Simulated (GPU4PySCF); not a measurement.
C26H14S2, SMILES c12c3c(sc1cc1c(c2)cccc1)cc1c(c3)sc2cc3c(cc12)cccc3. Atoms are numbered in the order given.

```xyz
42

C      0.1295     7.9281     0.0000
C      1.4889     7.5052     0.0000
C      1.7951     6.1686     0.0000
C      0.7640     5.1794     0.0000
C      1.0628     3.7917     0.0000
C      0.0488     2.8575     0.0000
C     -1.3139     3.2975     0.0000
C     -1.6382     4.6337     0.0000
C     -0.6000     5.6044     0.0000
C     -0.8843     7.0043     0.0000
S     -2.4523     1.9564     0.0000
C     -1.1369     0.7866     0.0000
C     -1.2898    -0.5974     0.0000
C     -0.1411    -1.3937     0.0000
C      1.1369    -0.7866     0.0000
C      1.2898     0.5974     0.0000
C      0.1411     1.3937     0.0000
S      2.4523    -1.9564     0.0000
C      1.3139    -3.2975     0.0000
C      1.6382    -4.6337     0.0000
C      0.6000    -5.6044     0.0000
C      0.8843    -7.0043     0.0000
C     -0.1295    -7.9281     0.0000
C     -1.4889    -7.5052     0.0000
C     -1.7951    -6.1686     0.0000
C     -0.7640    -5.1794     0.0000
C     -1.0628    -3.7917     0.0000
C     -0.0488    -2.8575     0.0000
H     -0.1031     8.9967     0.0000
H      2.2874     8.2521     0.0000
H      2.8379     5.8377     0.0000
H      2.1098     3.4750     0.0000
H     -2.6813     4.9611     0.0000
H     -1.9297     7.3269     0.0000
H     -2.2840    -1.0510     0.0000
H      2.2840     1.0510     0.0000
H      2.6813    -4.9611     0.0000
H      1.9297    -7.3269     0.0000
H      0.1031    -8.9967     0.0000
H     -2.2874    -8.2521     0.0000
H     -2.8379    -5.8377     0.0000
H     -2.1098    -3.4750     0.0000
```

The structure is a stationary point at ωB97X-D3(BJ)/def2-SVP.

Computed with M06-2X/def2-SVP run with GPU4PySCF.

Atomic charges (e):

| atom | meta-Löwdin | IAO |
|---|---|---|
| C1 | -0.10 | -0.14 |
| C2 | -0.11 | -0.15 |
| C3 | -0.10 | -0.14 |
| C4 | 0.00 | -0.01 |
| C5 | -0.10 | -0.13 |
| C6 | -0.01 | -0.02 |
| C7 | -0.07 | -0.11 |
| C8 | -0.12 | -0.16 |
| C9 | 0.01 | 0.00 |
| C10 | -0.11 | -0.14 |
| S11 | 0.16 | 0.24 |
| C12 | -0.08 | -0.11 |
| C13 | -0.11 | -0.15 |
| C14 | -0.01 | -0.01 |
| C15 | -0.08 | -0.11 |
| C16 | -0.11 | -0.15 |
| C17 | -0.01 | -0.01 |
| S18 | 0.16 | 0.24 |
| C19 | -0.07 | -0.11 |
| C20 | -0.12 | -0.16 |
| C21 | 0.01 | 0.00 |
| C22 | -0.11 | -0.14 |
| C23 | -0.10 | -0.14 |
| C24 | -0.11 | -0.15 |
| C25 | -0.10 | -0.14 |
| C26 | 0.00 | -0.01 |
| C27 | -0.10 | -0.13 |
| C28 | -0.01 | -0.02 |
| H29 | 0.11 | 0.15 |
| H30 | 0.11 | 0.15 |
| H31 | 0.10 | 0.14 |
| H32 | 0.10 | 0.14 |
| H33 | 0.11 | 0.15 |
| H34 | 0.10 | 0.14 |
| H35 | 0.11 | 0.15 |
| H36 | 0.11 | 0.15 |
| H37 | 0.11 | 0.15 |
| H38 | 0.10 | 0.14 |
| H39 | 0.11 | 0.15 |
| H40 | 0.11 | 0.15 |
| H41 | 0.10 | 0.14 |
| H42 | 0.10 | 0.14 |

Computed Mayer and Wiberg (Löwdin basis) orders of the bonds:
```
bond     Mayer  Wiberg
-------  -----  ------
C1–C2     1.23    1.31
C2–C3     1.54    1.62
C3–C4     1.22    1.26
C4–C5     1.26    1.31
C5–C6     1.47    1.50
C6–C7     1.23    1.23
C7–C8     1.48    1.54
C4–C9     1.26    1.25
C8–C9     1.26    1.30
C1–C10    1.54    1.62
C9–C10    1.23    1.27
C7–S11    1.02    1.18
S11–C12   1.01    1.18
C12–C13   1.39    1.45
C13–C14   1.40    1.40
C14–C15   1.33    1.31
C15–C16   1.39    1.45
C6–C17    1.07    1.09
C12–C17   1.33    1.31
C16–C17   1.40    1.40
C15–S18   1.01    1.18
S18–C19   1.02    1.18
C19–C20   1.48    1.54
C20–C21   1.26    1.30
C21–C22   1.23    1.27
C22–C23   1.54    1.62
C23–C24   1.23    1.31
C24–C25   1.54    1.62
C21–C26   1.26    1.25
C25–C26   1.22    1.26
C26–C27   1.26    1.31
C14–C28   1.07    1.09
C19–C28   1.23    1.23
C27–C28   1.47    1.50
C1–H29    0.98    0.93
C2–H30    0.98    0.93
C3–H31    0.99    0.93
C5–H32    0.98    0.92
C8–H33    0.99    0.92
C10–H34   0.99    0.93
C13–H35   0.98    0.92
C16–H36   0.98    0.92
C20–H37   0.99    0.92
C22–H38   0.99    0.93
C23–H39   0.98    0.93
C24–H40   0.98    0.93
C25–H41   0.99    0.93
C27–H42   0.98    0.92
```
